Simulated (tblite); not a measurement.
Calculated harmonic vibrations of the isolated species, GFN2-xTB (tblite), most abundant isotopes, no scaling. Errors from tens to a few hundred cm⁻¹ against measured bands are possible. Modes of hydrogen on silicon can be 10 to 20 % off. One conformer each. Thermal functions are those of the rigid rotor and harmonic oscillator, without mixing of conformers.

Question: Order these by their heat capacity Cp at 298.15 K, highest first (J/(mol K)).
A. `C(COC=C)CC`
B. `ClC[C@H]1C=CC[SiH2]1`
C. `C1CCCOCC1`
D. `N#C/C(F)=C\F`
E. `C[C@@H](OC=C=O)OC`
F. `c1(C)coc(p1)F`
G. `c1ccc2[se]ccc2c1`

Answer: E (145.8), A (137.8), B (135.9), G (128.8), C (117.9), F (107.8), D (85.3).

```json
{"SMILES": "CO[C@@H](C)OC=C=O", "atoms": "16", "mass (u)": "116.05", "symmetry number": "1", "modes under 300 cm⁻¹": "9", "ZPE (kJ/mol)": "320.9", "S translation (J/(mol K))": "168.1", "S rotation": "119.5", "S vibration": "120.1", "S": "407.7", "Cp": "145.8"}
{"SMILES": "C=COCCCC", "atoms": "19", "mass (u)": "100.09", "symmetry number": "1", "modes under 300 cm⁻¹": "7", "ZPE (kJ/mol)": "438.6", "S translation (J/(mol K))": "166.3", "S rotation": "117.2", "S vibration": "103.0", "S": "386.5", "Cp": "137.8"}
{"SMILES": "ClC[C@H]1C=CC[SiH2]1", "atoms": "16", "mass (u)": "132.02", "symmetry number": "1", "modes under 300 cm⁻¹": "4", "ZPE (kJ/mol)": "318.4", "S translation (J/(mol K))": "169.8", "S rotation": "119.4", "S vibration": "84.2", "S": "373.4", "Cp": "135.9"}
{"SMILES": "c1ccc2[se]ccc2c1", "atoms": "15", "mass (u)": "181.96", "symmetry number": "1", "modes under 300 cm⁻¹": "3", "ZPE (kJ/mol)": "286.2", "S translation (J/(mol K))": "173.8", "S rotation": "123.7", "S vibration": "59.3", "S": "356.7", "Cp": "128.8"}
{"SMILES": "C1CCCOCC1", "atoms": "19", "mass (u)": "100.09", "symmetry number": "1", "modes under 300 cm⁻¹": "3", "ZPE (kJ/mol)": "450.7", "S translation (J/(mol K))": "166.3", "S rotation": "114.0", "S vibration": "55.8", "S": "336.1", "Cp": "117.9"}
{"SMILES": "Cc1coc(F)p1", "atoms": "11", "mass (u)": "118.00", "symmetry number": "1", "modes under 300 cm⁻¹": "3", "ZPE (kJ/mol)": "190.0", "S translation (J/(mol K))": "168.4", "S rotation": "115.9", "S vibration": "61.2", "S": "345.5", "Cp": "107.8"}
{"SMILES": "N#C/C(F)=C\\F", "atoms": "7", "mass (u)": "89.01", "symmetry number": "1", "modes under 300 cm⁻¹": "3", "ZPE (kJ/mol)": "89.5", "S translation (J/(mol K))": "164.8", "S rotation": "111.9", "S vibration": "41.1", "S": "317.8", "Cp": "85.3"}
```

Entropies and Cp are for 298.15 K and 1 bar.

Timing: of two of the runs behind this (GFN2-xTB harmonic vibrations; inputs of 11 to 16 atoms), the shorter took 0.27 s of wall time and the longer 0.61 s, on one thread of Arm Neoverse V1. The hosts were shared, so the times are rough.
